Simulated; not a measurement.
`N#COC(F)[SiH3]` + CH₃SH → `CS[SiH3]` + `N#COCF`  (ligand exchange at the Si–C bond)

Calculated with an electronic-structure code (gas phase, PBE0-D4/def2-TZVP geometries, no zero-point term in ΔE). CCSD(T)/CBS adds triple-zeta CCSD(T) − MP2 to the extrapolated MP2 energy (def2 sets, frozen cores). This one scheme is used for every species. Functionals use def2-TZVPP. Each species was taken in one conformer, which may not be the lowest.

```tsv
level	ΔE (kcal/mol)	difference from CCSD(T)/CBS
r2SCAN-D4	-20.6	-0.4
B2PLYP	-19.9	0.3
r2SCAN	-20.6	-0.4
HF/def2-TZVPP	-20.9	-0.7
MP2/def2-TZVPP	-21.4	-1.2
SCS-MP2/def2-TZVPP	-20.6	-0.4
CCSD/def2-TZVPP	-19.8	0.4
HF/def2-QZVPP	-20.8	-0.6
MP2/def2-QZVPP	-21.6	-1.4
CCSD/CBS(def2)	-20.1	0.1
CCSD(T)/CBS	-20.2	0
```

Largest T1 diagnostic among the species: 0.014.

From PBE to PBE0 (25 % exact exchange), in def2-TZVPP and without D4, ΔE moves by −1.0 kcal/mol.

CCSD(T)/CBS has its own doubt, a few kJ/mol and more with outer-core shells, so smaller differences from it don't rank the levels.

Wall-clock times of runs on species here: PBE0-D4/def2-TZVP vibrational analysis (2 runs), 7.5 to 39 s each. They ran on 4 threads of Arm Neoverse V2 or Intel Xeon 6975P-C. Shared hosts; development build.
